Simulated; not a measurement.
Reactions of AlClH$_{7}$NSi$_{2}$, SMILES `[SiH3][N]([SiH3])[AlH][Cl]`.

Program: an electronic-structure code. Geometries: PBE0-D4/def2-TZVP. ΔE: electronic, gas phase. CBS: MP2 limit from def2 TZ/QZ plus the TZ coupled-cluster correction, frozen cores. This one scheme is used for every species. DFT in def2-TZVPP. B3LYP here is the variant with VWN-RPA as its local correlation; programs differ in this. For Br, Mg outer-core shells are correlated without core-valence functions, which leaves a few kJ/mol of doubt a bond. Scalar relativity is left out up to krypton. Each species was taken in one conformer, which may not be the lowest.

```
                                                                                                 reaction  MP2/CBS(def2) (eV)  r2SCAN-D4 (eV)  B3LYP-D4 (eV)  CCSD(T)/CBS(def2) (eV)
                         `[SiH3][N]([SiH3])[AlH][Cl]` + `OC(O)O` → `OC(O)O[SiH3]` + `[SiH3][NH][AlH][Cl]`               -0.29           -0.32          -0.34                   -0.30
                       `[SiH3][N]([SiH3])[AlH][Cl]` + `COB(O)O` → `COB(O)O[SiH3]` + `[SiH3][NH][AlH][Cl]`               -0.19           -0.23          -0.24                   -0.21
                 `[SiH3][N]([SiH3])[AlH][Cl]` + `C[SiH](N)S` → `C[SiH](S)N[SiH3]` + `[SiH3][NH][AlH][Cl]`               -0.01           -0.02          -0.04                   -0.01
                     `[SiH3][N]([SiH3])[AlH][Cl]` + `C=C(N)Br` → `C=C(Br)N[SiH3]` + `[SiH3][NH][AlH][Cl]`                0.05            0.07           0.04                    0.06
            `[SiH3][N]([SiH3])[AlH][Cl]` + `C[N](C)[MgH]` → `C[N](C)[AlH][Cl]` + `[MgH][N]([SiH3])[SiH3]`               -0.46           -0.47          -0.44                   -0.47
`[SiH3][N]([SiH3])[AlH][Cl]` + `[AlH2][SiH2][SiH3]` → `[AlH2][SiH]([SiH3])[SiH3]` + `[SiH3][NH][AlH][Cl]`                0.44            0.31           0.37                    0.39
                 `[SiH3][N]([SiH3])[AlH][Cl]` + `C#C[SiH2]S` → `C#C[SiH2]S[SiH3]` + `[SiH3][NH][AlH][Cl]`               -0.13           -0.14          -0.11                   -0.10
                      `[SiH3][N]([SiH3])[AlH][Cl]` + `OB[SiH3]` → `[SiH3][AlH][Cl]` + `OBN([SiH3])[SiH3]`               -0.32           -0.38          -0.36                   -0.35
             `[SiH3][N]([SiH3])[AlH][Cl]` + `O[Si]1(O)CO1` → `O[Si]1(O[SiH3])CO1` + `[SiH3][NH][AlH][Cl]`               -0.46           -0.48          -0.53                   -0.48
                                 `[SiH3][N]([SiH3])[AlH][Cl]` + CH₃OH → `C[O][AlH][Cl]` + `[SiH3]N[SiH3]`               -0.32           -0.35          -0.39                   -0.32
```

Largest T1 diagnostic: 0.014, for `OB[SiH3]`.

Wall times of runs on species here (6 to 14 atoms): PBE0-D4/def2-TZVPP single point (25 runs), 1.2 to 9.5 s each on 2 to 4 threads, plus one NVIDIA H100 GPU for 4 of the runs; r2SCAN-D4/def2-TZVPP single point (25 runs), 2.6 to 9 s each on 2 to 4 threads, plus one NVIDIA H100 GPU for 4 of the runs; PBE0-D4/def2-TZVP relaxation (25 runs), 6 to 86 s each on 2 to 4 threads, plus one NVIDIA H100 GPU for 4 of the runs; PBE0-D4/def2-TZVP vibrational analysis (16 runs), 29 s to 3.2 min each on 2 to 4 threads, plus one NVIDIA H100 GPU for one of the runs. They ran on various AMD EPYC, Arm Neoverse and Intel Xeon processors (where recorded). Some hosts and some GPUs were shared, so the times are rough. The program was a development build.
